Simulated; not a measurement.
Compare A (`OC1[SiH2]CB1F`) with its isomer B (`BC(=C)O[SiH2]F`).

Gas-phase electronic energies from the program, PBE0-D4/def2-TZVP geometries. CCSD(T)/CBS adds triple-zeta CCSD(T) − MP2 to the extrapolated MP2 energy (def2 sets, frozen cores). Functionals use def2-TZVPP. B3LYP here is the variant with VWN-RPA as its local correlation; programs differ in this. One conformer a species, not always the lowest.

Q: Which isomer does CCSD(T)/CBS put lower? Give the gap. (Best estimate.)

A: The calculation gave: B, by 59.5 kJ/mol.

Q: Give E(B) − E(A) in kJ/mol with HF/def2-TZVPP, r2SCAN-D4, MP2/def2-TZVPP, B3LYP-D4, CCSD/def2-TZVPP, PBE-D4, B3LYP. (Best estimate.)

A: the program gave: HF/def2-TZVPP -109.5, r2SCAN-D4 -41.7, MP2/def2-TZVPP -54.5, B3LYP-D4 -68.3, CCSD/def2-TZVPP -62.1, PBE-D4 -20.7, B3LYP -69.8. None reverses the order clearly.

Largest T1 diagnostic: 0.013.

In def2-TZVPP, CCSD(T) changes the Hartree–Fock value by +50.7 kJ/mol (the triples alone add +3.4 kJ/mol) and MP2 changes it by +55.0 kJ/mol.

Wall-clock times of runs on species here (12 atoms): PBE-D4/def2-TZVPP single point (2 runs), 2.5 to 3.2 s each; CCSD(T)/def2-TZVPP single point (2 runs), 3.8 to 5.3 min each. They ran on 4 threads of Arm Neoverse V1 or Arm Neoverse V2. The hosts were shared, and the program was a development build.
